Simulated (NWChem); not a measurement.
```csv
,SMILES,formula,geometry optimised at
A,OB(I)I,BHOI2,PBE0/def2-SVP
B,Cl[Te][SiH3],SiH3TeCl,PBE0/def2-SVP
C,[OH][SnH2][Br],SnH3OBr,PBE0/def2-SVP
D,OB(F)I,BHOIF,PBE0/def2-SVP
```

**Question.** Rank by lowest singlet excitation energy, lowest first, as NWChem gives it at CAM-B3LYP/def2-SVPD, TDA; def2 core potentials past Kr. Flexible species stand in one conformer each, which need not be the lowest.

**Answer.** B (2.33 eV), A (5.14 eV), C (5.78 eV), D (6.29 eV)
